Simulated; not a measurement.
Species: the cobalt ion Co2+. Configuration: [Ne] 3s1 3p6 3d8 (not the ground configuration). All-electron calculation, scalar-relativistic Kohn-Sham, BLYP, spin-polarised, spherical densities, finite nucleus; open shells are filled with parallel spins first; Fermi nuclear charge, rms radius 3.7875 fm. Program: a radial shooting solver on a logarithmic mesh with Libxc functionals.

Radial electron density D(r) = 4 pi r^2 rho(r):

```
   r/bohr * D(r) (the largest magnitude, 36.1, reaches the edge; | marks zero)
 0.002688 | *
 0.003417 |  *
 0.004378 |   *
 0.005566 |     *
 0.007075 |        *
 0.009067 |             *
  0.01153 |                  *
  0.01477 |                         *
  0.01878 |                                 *
  0.02406 |                                         *
  0.03059 |                                              *
   0.0392 |                                                 *
  0.04983 |                                               *
  0.06335 |                                          *
  0.08118 |                                      *
   0.1032 |                                        *
   0.1322 |                                                *
   0.1681 |                                                      *
   0.2154 |                                                   *
   0.2739 |                                      *
   0.3509 |                         *
   0.4461 |                      *
   0.5672 |                         *
   0.7268 |                          *
   0.9239 |                    *
    1.184 |           *
    1.505 |    *
    1.929 | *
    2.452 |*
    3.142 *
    3.994 *
```

D(r) has 3 maxima, at r = 0.0392, 0.179, 0.655 bohr, and minima at 0.0852, 0.425 bohr, inside which lie 2.11, 10.87 electrons.

Time and hardware: the calculation behind this took 0.13 s of wall time on one thread (processor not recorded).
